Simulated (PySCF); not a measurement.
**The 39-electron isoelectronic series, spin-free X2C**

Calculated with PySCF 2.14 from differences of total energies of unrestricted determinants, without spin-orbit coupling. Each ion has its own even-tempered basis scaled to its charge (18s14p8d4f3g for the first); frozen: [Ar] 3d10. Ionisation energies in eV.

| ion | configuration | UHF | LDA | PBE | PBE0 | r2SCAN | MP2 (outer shells) | NIST (with spin-orbit, Breit and QED) |
| --- | --- | --- | --- | --- | --- | --- | --- | --- |
| Ra⁴⁹⁺ | [Kr] 4d3 (4F) | 2710.1 | 2711.5 | 2711.7 | 2711.8 | 2712.3 | 2710.1 | 2731 ± 4 (t) |
| Ac⁵⁰⁺ | [Kr] 4d3 (4F) | 2809.8 | 2811.2 | 2811.4 | 2811.5 | 2812.0 | 2809.8 | 2833 ± 4 (t) |
| Th⁵¹⁺ | [Kr] 4d3 (4F) | 2911.3 | 2912.7 | 2912.9 | 2912.9 | 2913.4 | 2911.2 | 2935 ± 4 (t) |
| Pa⁵²⁺ | [Kr] 4d3 (4F) | 3014.6 | 3016.1 | 3016.2 | 3016.3 | 3016.8 | 3014.5 | 3040 ± 4 (t) |
| Np⁵⁴⁺ | [Kr] 4d3 (4F) | 3226.6 | 3228.0 | 3228.2 | 3228.3 | 3228.8 | 3226.5 | 3255 ± 5 (t) |
| Pu⁵⁵⁺ | [Kr] 4d3 (4F) | 3335.3 | 3336.7 | 3336.8 | 3336.9 | 3337.4 | 3335.1 | 3366 ± 5 (t) |
| Am⁵⁶⁺ | [Kr] 4d3 (4F) | 3445.5 | 3446.9 | 3447.1 | 3447.2 | 3447.7 | 3445.4 | 3479 ± 5 (t) |
| Cm⁵⁷⁺ | [Kr] 4d3 (4F) | 3558.3 | 3559.7 | 3559.9 | 3559.9 | 3560.4 | 3558.1 | 3593 ± 6 (t) |
| Bk⁵⁸⁺ | [Kr] 4d3 (4F) | 3672.1 | 3673.5 | 3673.7 | 3673.8 | 3674.3 | 3671.9 | 3709 ± 6 (t) |

(1) Interpolate the row of U⁵³⁺.

Each ion has its own basis, so a series isn't perfectly smooth.

NIST values marked (s) are semi-empirical, (t) theoretical. Open shells are high-spin determinants of the terms that Hund's rules give; for the heavier ions, far from LS coupling, these are not the ground levels.

Spin-orbit coupling of the open shells is absent from the calculated values and included in NIST's; it grows fast with Z.

Results:

(1) configuration [Kr] 4d3 (4F); UHF 3119.7; LDA 3121.1; PBE 3121.3; PBE0 3121.4; r2SCAN 3121.9; MP2 (outer shells) 3119.6; NIST (with spin-orbit, Breit and QED) 3147 ± 5 (t).
